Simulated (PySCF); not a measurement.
# Excitation energy of Rn by level of theory

Rn [Rn] (1S) → Rn [Xe] 4f14 5d10 6s1 6p6 6d1 (3D), as a difference of total energies. Calculation: PySCF 2.14, in aug-cc-pVTZ-PP with one added diffuse shell each of d, f type with ECP60MDF (6s5p5d3f, 67 functions); scalar relativity through the core potential. Correlated levels: valence: 5s2 5p6 5d10 frozen. The calculations carry no spin-orbit coupling.

```
           method  excitation energy (cm⁻¹)
              UHF                    212190
              LDA                    195880
           r2SCAN                    198420
             MN15                    205640
            M06-L                    196350
        CAM-B3LYP                    202620
          wB97X-V                    205050
    MP2 (valence)                    197270
SCS-MP2 (valence)                    194530
```

Q: Estimate what PBE0 gives.

A: 199640 cm⁻¹, closest to r2SCAN among the rows shown.

Q: Estimate what PBE gives.

A: 193060 cm⁻¹, closest to SCS-MP2 (valence) among the rows shown.

The upper state lies above the first ionisation limit, where it may autoionise and the basis confines it.

The promoted electron is Rydberg-like, and one or two diffuse shells describe it only roughly, which tends to raise the upper state.
